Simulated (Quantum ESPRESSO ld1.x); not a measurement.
Problem. Species: Th+. Configuration: [Rn] 6d1 7s2. All-electron calculation, Dirac Kohn-Sham, LDA (Slater exchange, VWN5 correlation), spin-unpolarised, spherical densities, point nucleus; open shells are shared between the two j in proportion to 2j + 1. Program: ld1.x of Quantum ESPRESSO 7.5. Some entries of the table are withheld. Estimate them.

orbital,occ.,eigenvalue (eV),<1/r> (bohr^-1),<r^2> (bohr^2)
1s1/2,2,-109743,118.2,0.0002783
2s1/2,2,-20334.7,29.73,0.004117
2p1/2,2,-19595.6,29.63,0.002851
2p3/2,4,-16164.3,22.21,0.004019
3s1/2,2,-5100.50,10.83,(1)
3p1/2,2,-4764.90,10.73,0.02399
3p3/2,4,-3979.09,8.771,0.03015
3d3/2,4,-3442.97,8.677,0.02269
3d5/2,6,-3281.69,8.273,0.02433
4s1/2,2,-1286.81,4.638,0.1243
4p1/2,2,-1136.88,4.526,0.1244
4p3/2,4,-934.084,3.848,0.1527
4d3/2,4,-693.890,3.667,0.1532
4d5/2,6,-656.396,3.525,0.1623
4f5/2,6,-341.006,3.248,0.1589
4f7/2,8,-331.446,3.195,0.1636
5s1/2,2,-289.561,2.042,0.5442
5p1/2,2,-232.385,1.929,0.5957
5p3/2,4,-185.607,1.679,0.7328
5d3/2,4,-102.107,(2),0.9486
5d5/2,6,-95.2370,(3),1.009
6s1/2,2,-53.3446,0.8688,2.616
6p1/2,2,-36.7416,0.7711,3.272
6p3/2,4,-28.6803,0.6707,4.172
7s1/2,2,-10.2779,0.3416,15.27
6d3/2,0.4,-10.0455,0.4578,8.941
6d5/2,0.6,-9.4090,0.4384,9.688
7p1/2,0,-6.8210,(4),21.89
7p3/2,0,-5.7615,(5),27.11
7d3/2,0,-2.2821,0.1646,69.02
7d5/2,0,-2.1910,0.1599,73.56

Solution. 
(1) 3s1/2 <r^2> (bohr^2): 0.02664
(2) 5d3/2 <1/r> (bohr^-1): 1.454
(3) 5d5/2 <1/r> (bohr^-1): 1.402
(4) 7p1/2 <1/r> (bohr^-1): 0.2834
(5) 7p3/2 <1/r> (bohr^-1): 0.2534

Timing: the run behind this took 0.95 s (wall time) on one thread of Intel Xeon at 2.6 GHz. The host was shared, so the time is rough.
